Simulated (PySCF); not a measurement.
Ranking problems on computed properties.

Species are written as SMILES; each is one conformer at its optimised geometry, gas phase, non-relativistic unless stated; the electronic structure was computed with PySCF and density fitting.

Dipoles, sizes and rotational constants follow the conformer. The torsions of the flexible species, by atom-mapped SMILES:
- `[CH3:1][CH2:2][C@@H:3]([O:4][CH3:5])[C@H:6]([F:7])[C:8](=[O:9])[F:10]`: C1–C2–C3–O4 -57°, C2–C3–O4–C5 -158°, C2–C3–C6–F7 164°, C3–C6–C8–O9 80°
- `[O:1]=[N+:2]([O-:3])[c:4]1[cH:5][cH:6][cH:7][cH:8][c:9]1[Cl:10]`: O1–N2–C4–C5 154°
- `[CH:1]#[C:2][Si@@H:3]([SiH2:4][CH3:5])[CH:6]1[CH2:7][CH2:8]1`: C2–Si3–Si4–C5 26°, C2–Si3–C6–C7 -167°
- `[CH:1]#[C:2][P@:3](=[S:4])([C:5]([CH3:6])=[O:7])[CH:8]([CH3:9])[CH3:10]`: C2–P3–C5–C6 74°, C2–P3–C8–C9 178°
- `[CH3:1][CH:2]([CH3:3])[C@@H:4]1[O:5][C@@H:6]1[O:7][CH:8]([F:9])[F:10]`: C1–C2–C4–O5 -87°, O5–C6–O7–C8 64°, C6–O7–C8–F9 79°

The conformers of `O[SiH2]/C(=C\C[SiH3])CCF`, `CN[Si@@H](OC)[C@@H](C)C(=O)O`, `CCO[Si@@H]1C[SiH2][C@H](F)C1` and `CN[Si@@H]1OCC[C@@H](OC)O1` aren't listed.

(1) Rank by dipole moment, lowest first (PBE0/pcSseg-1 at GFN2-xTB geometries).
A. `O=[N+](c1c(cccc1)Cl)[O-]`
B. `C#C[Si@@H]([SiH2]C)C1CC1`
C. `CC[C@@H](OC)[C@H](F)C(=O)F`
D. `C#C[P@](=S)(C(C)=O)C(C)C`

(2) By how much do the two ends of that ranking differ?

(3) Rank by HOMO energy, highest first (PBE0/pcSseg-1 at GFN2-xTB geometries).
A. `C#C[P@](=S)(C(C)=O)C(C)C`
B. `CC(C)[C@@H]1O[C@@H]1OC(F)F`
C. `CN[Si@@H](OC)[C@@H](C)C(=O)O`
D. `C#C[Si@@H]([SiH2]C)C1CC1`
E. `FCC/C(=C/C[SiH3])[SiH2]O`
F. `CO[C@@H]([C@@H](C(=O)F)F)CC`

(4) By how much do the two ends of that ranking differ?

(5) Rank by HOMO–LUMO gap, lowest first (PBE0/pcSseg-1 at GFN2-xTB geometries).
A. `CC[C@@H](OC)[C@H](F)C(=O)F`
B. `C1[Si@H](C[C@H]([SiH2]1)F)OCC`
C. `CN[Si@@H]1OCC[C@@H](OC)O1`
D. `C#C[P@](=S)(C(C)=O)C(C)C`
E. `CC(C)[C@@H]1O[C@@H]1OC(F)F`
F. `[Si@H]([SiH2]C)(C1CC1)C#C`
G. `O=[N+]([O-])c1ccccc1Cl`

(6) Give the two extremes of that set in kcal/mol.

Answers

(1) B (0.88 D), C (2.49 D), D (2.97 D), A (5.00 D).

(2) By 4.12 D, between `O=[N+]([O-])c1ccccc1Cl` and `C#C[Si@@H]([SiH2]C)C1CC1`.

(3) A (-6.61 eV), C (-6.89 eV), E (-7.13 eV), D (-7.72 eV), F (-7.89 eV), B (-8.50 eV).

(4) By 1.89 eV, between `C#C[P@](=S)(C(C)=O)C(C)C` and `CC(C)[C@@H]1O[C@@H]1OC(F)F`.

(5) D (4.84 eV), G (5.32 eV), A (6.85 eV), F (7.41 eV), C (8.12 eV), B (8.34 eV), E (9.94 eV).

(6) `C#C[P@](=S)(C(C)=O)C(C)C`: 112 kcal/mol; `CC(C)[C@@H]1O[C@@H]1OC(F)F`: 229 kcal/mol.

Cost: 9 timed runs behind this (PBE0/pcSseg-1 NMR shielding; inputs of 14 to 23 atoms) needed 26 s to 3.1 min of wall time each (median 68 s), on one thread of various Arm Neoverse and Intel Xeon processors (where recorded). Some hosts were shared, so the times are rough.
